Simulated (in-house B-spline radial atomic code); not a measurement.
**Ionising Bk⁴¹⁺ with different functionals**

Computed with an all-electron radial atomic-structure program (B-spline basis): scalar-relativistic (spin-free X2C) Hamiltonian, Fermi nucleus of rms radius 5.81532 fm, spin-polarised at highest spin, spherical fractional occupations for the functionals, the average over the highest-spin determinants for Hartree-Fock. The ionisation energy is the difference of two self-consistent energies, [Kr] 4d10 4f10 → [Kr] 4d10 4f9, without Breit or QED terms; ε is the level of the shell that loses the electron (its least bound occupied spin orbital). There is no spin-orbit coupling in this Hamiltonian.

Hybrids are left out here: with spherical fractional occupations of an open shell their exact exchange keeps a self-interaction that integer-occupation calculations don't have.

```csv
method,rung,ΔSCF (eV),-ε(4f) (eV)
Hartree-Fock,Hartree-Fock,1953.29,1956.93
BLYP,GGA,?,?
r2SCAN,meta-GGA,1954.97,1918.80
TPSS,meta-GGA,?,?
revTPSS,meta-GGA,1955.08,1918.59
```

(1) What does TPSS give?

(2) What does BLYP give?

(3) Among the functionals, which spreads more, the ΔSCF values or the orbital energies?

(4) How do they compare with the NIST value?

## Answers

(1) ΔSCF 1955.03 eV, and -ε(4f) = 1918.54 eV.

(2) ΔSCF 1955.46 eV, and -ε(4f) = 1918.88 eV.

(3) The ΔSCF values: ΔSCF values span about 0.50 eV and the orbital energies 0.34 eV.

(4) NIST lists 1890 eV ± 90 (tabulated theory, ground level to ground level). Errors run from +63.29 to +65.46 eV; all lie within about twice that uncertainty, so the table can't rank the methods. Hartree-Fock also lacks correlation.

Timing: 5 timed runs behind this took 0.36 to 0.72 s of wall time each (median 0.57 s), on one thread (processor not recorded).
